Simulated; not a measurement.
A set of 12 reactions (hydrogenolysis), with CCSD(T)/CBS values in kJ/mol:

| reaction | ΔE |
| --- | --- |
| `C#C[SiH2]S[SiH3]` + H₂ → `C#C[SiH3]` + `[SiH3]S` | 47.9 |
| `[CH3][GaH][CH2]O` + H₂ → `[CH3][GaH2]` + CH₃OH | -42.4 |
| `[CH3][SnH2][CH2][AlH2]` + H₂ → `[CH3][SnH2][CH3]` + `[AlH3]` | 1.9 |
| `C[SiH]1CCO1` + H₂ → `C1C[SiH2]O1` + CH₄ | -15.5 |
| `O[SiH]1C=C1S` + H₂ → `O[SiH]1C=C1` + H₂S | -35.6 |
| `C[SiH](S)O[SiH3]` + H₂ → `C[SiH2]O[SiH3]` + H₂S | 53.8 |
| `CS[SiH](F)[SiH3]` + H₂ → `F[SiH2][SiH3]` + CH₃SH | 52.5 |
| `BC(B)(C)F` + H₂ → `BC(B)C` + H–F | -122.1 |
| `CC[Si](O)(O)OC` + H₂ → `CO[SiH](O)O` + `CC` | -19.0 |
| `[GeH3][O]C[TeH]` + H₂ → GeH₄ + `OC[TeH]` | -1.4 |
| `[SiH3][SiH2][SiH2][SiH2][SiH2][SiH3]` + H₂ → `[SiH3][SiH2][SiH3]` + `[SiH3][SiH2][SiH3]` | 0.9 |
| `C[Si](N)(S)Cl` + H₂ → `C[SiH](N)Cl` + H₂S | 48.0 |

Gas-phase electronic energies from the program, PBE0-D4/def2-TZVP geometries. CCSD(T)/CBS adds triple-zeta CCSD(T) − MP2 to the extrapolated MP2 energy (def2 sets, frozen cores). This one scheme is used for every species. DFT in def2-TZVPP. B3LYP here is the variant with VWN-RPA as its local correlation; programs differ in this. def2 core potentials past Kr. For Ga, Ge, Sn, Te outer-core shells are correlated without core-valence functions, which leaves a few kJ/mol of doubt a bond. Scalar relativity is left out up to krypton. Each species was taken in one conformer, which may not be the lowest.

Task: Give the mean, mean absolute and largest difference (level minus CCSD(T)/CBS, kJ/mol) for: PBE-D4, r2SCAN-D4, PBE0-D4, B3LYP-D4, ωB97X-V, B2PLYP, PBE, r2SCAN, HF/def2-TZVPP, SCS-MP2/def2-TZVPP, CCSD/def2-TZVPP, CCSD(T)/def2-TZVPP, HF/def2-QZVPP, MP2/def2-QZVPP. (An estimate is asked.)

Result: the program gave:
```csv
level,mean,mean absolute,largest
PBE-D4,7.1,8.5,30.2
r2SCAN-D4,5.1,5.9,25.5
PBE0-D4,1.9,5.0,16.7
B3LYP-D4,-0.4,3.6,11.5
ωB97X-V,-2.7,5.2,15.2
B2PLYP,-7.6,8.5,-19.4
PBE,-1.4,8.1,28.2
r2SCAN,2.6,5.0,25.1
HF/def2-TZVPP,-31.5,31.5,-53.8
SCS-MP2/def2-TZVPP,-4.2,5.4,-13.2
CCSD/def2-TZVPP,-9.6,9.6,-14.0
CCSD(T)/def2-TZVPP,-3.3,3.6,-6.1
HF/def2-QZVPP,-31.8,31.8,-54.6
MP2/def2-QZVPP,5.7,6.0,10.3
```

The largest T1 diagnostic in the set is 0.014, for `[SiH3][SiH2][SiH2][SiH2][SiH2][SiH3]` (customary mark 0.02).

CCSD(T)/CBS is a level of theory with its own doubt, and the functionals carry their triple-zeta basis error, so these figures describe this set and don't rank the functionals.

Wall-clock times of runs on species here (2 to 20 atoms): PBE-D4/def2-TZVPP single point (34 runs), 0.1 to 6 s each on 2 to 4 threads, plus one NVIDIA H100 GPU for 2 of the runs; r2SCAN-D4/def2-TZVPP single point (34 runs), 0.2 to 9 s each on 2 to 4 threads, plus one NVIDIA H100 GPU for 2 of the runs; CCSD(T)/def2-TZVPP single point (34 runs), 0.1 s to 9.4 min each on 2 to 4 threads, plus one NVIDIA H100 GPU for 4 of the runs; PBE0-D4/def2-TZVP vibrational analysis (23 runs), 0.15 s to 6.1 min each on 2 to 4 threads, plus one NVIDIA H100 GPU for one of the runs. They ran on various AMD EPYC, Arm Neoverse and Intel Xeon processors (where recorded). Some hosts and some GPUs were shared with other jobs. The program was a development build.
